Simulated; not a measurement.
One composition, many first guesses: [Br3Ge]+. Multiplicity 1 throughout.

Atoms are numbered as in this geometry, which each start damages in one way:

```xyz
4

Br     2.1583    -0.7518     0.0347
Ge     0.0007     0.0022    -0.0003
Br    -1.7297    -1.4950    -0.0282
Br    -0.4293     2.2446    -0.0063
```
Charge +1, spin multiplicity 1.

Calculation: PBE0/def2-TZVP, restricted.

```tsv
	start	first stationary point	final structure	point group	ΔE (kcal/mol)
A	bond Ge2-Br3 stretched by 0.9 A	minimum	same bonds	D3h	0.0
B	positions of Ge2 and Br4 exchanged	minimum	lost Ge–Br; formed Br–Br (bonds: 1 Br–Br, 2 Br–Ge)	Cs	38.0
C	all coordinates scaled by 1.25	minimum	same bonds	D3h	0.0
D	all coordinates scaled by 0.88	minimum	same bonds	D3h	0.0
```

ΔE is the electronic energy of the final structure above the lowest one found. Bonds are judged by distance (1.2 times the sum of covalent radii, 1.32 for bridging hydrogen, 1.5 where pieces are held stiffly; atoms across a flat four-ring of two O, N, S or halogen bridges, and doubly bridged s-block atoms, are not joined). These are local relaxations, not a global search.
